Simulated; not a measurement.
Atom: rhodium atom, Rh (charge 0, quartet).

Quantity: ionisation energy (to the triplet state of charge +1; each state is the SCF solution reached for its spin), in eV. Correlated levels leave the core frozen; radicals and triplets are spin-unrestricted; no spin-orbit term is included. Frozen are the shells of the preceding noble gas and the d and f shells that filled before the atom's block. Past Kr the def2 sets carry scalar-relativistic core potentials. CBS(X,Y): correlation extrapolated as X^-3; Hartree-Fock from the larger set. [CCSD(T)-MP2]/basis is that difference in the basis named.

```json
[
 {"level": "HF/def2-TZVPPD", "program": "unnamed code", "ionisation energy (eV)": "6.31", "minus last row": "-1.06"},
 {"level": "SVWN5/def2-TZVPD", "program": "unnamed code", "ionisation energy (eV)": "8.19", "minus last row": "0.82"},
 {"level": "r2SCAN/def2-TZVPD", "program": "unnamed code", "ionisation energy (eV)": "7.80", "minus last row": "0.43"},
 {"level": "BHLYP/def2-TZVPD", "program": "unnamed code", "ionisation energy (eV)": "7.26", "minus last row": "-0.11"},
 {"level": "B2PLYP/def2-TZVPD", "program": "unnamed code", "ionisation energy (eV)": "7.34", "minus last row": "-0.03"},
 {"level": "MP2/def2-SVPD", "program": "unnamed code", "ionisation energy (eV)": "6.92", "minus last row": "-0.45"},
 {"level": "MP2/def2-TZVPPD", "program": "unnamed code", "ionisation energy (eV)": "7.16", "minus last row": "-0.21"},
 {"level": "MP2/CBS(def2-TZVPPD,def2-QZVPPD)", "program": "unnamed code", "ionisation energy (eV)": "7.35", "minus last row": "-0.02"},
 {"level": "RI-MP2/CBS(def2-TZVPPD,def2-QZVPPD)", "program": "unnamed code", "ionisation energy (eV)": "7.35", "minus last row": "-0.02"},
 {"level": "SCS-MP2/def2-SVPD", "program": "unnamed code", "ionisation energy (eV)": "6.78", "minus last row": "-0.59"},
 {"level": "SCS-MP2/def2-TZVPPD", "program": "unnamed code", "ionisation energy (eV)": "6.95", "minus last row": "-0.42"},
 {"level": "CCSD/def2-TZVPPD", "program": "unnamed code", "ionisation energy (eV)": "7.09", "minus last row": "-0.28"},
 {"level": "CCSD(T)/def2-QZVPPD", "program": "unnamed code", "ionisation energy (eV)": "7.28", "minus last row": "-0.09"},
 {"level": "RI-MP2/CBS(def2-TZVPPD,def2-QZVPPD)+[CCSD(T)-MP2]/def2-SVPD", "program": "unnamed code", "ionisation energy (eV)": "7.40", "minus last row": "0.03"},
 {"level": "CCSD(T)/CBS(def2-TZVPPD,def2-QZVPPD)", "program": "unnamed code", "ionisation energy (eV)": "7.37", "minus last row": "0.00"}
]
```

The program is a quantum-chemistry and plane-wave code.
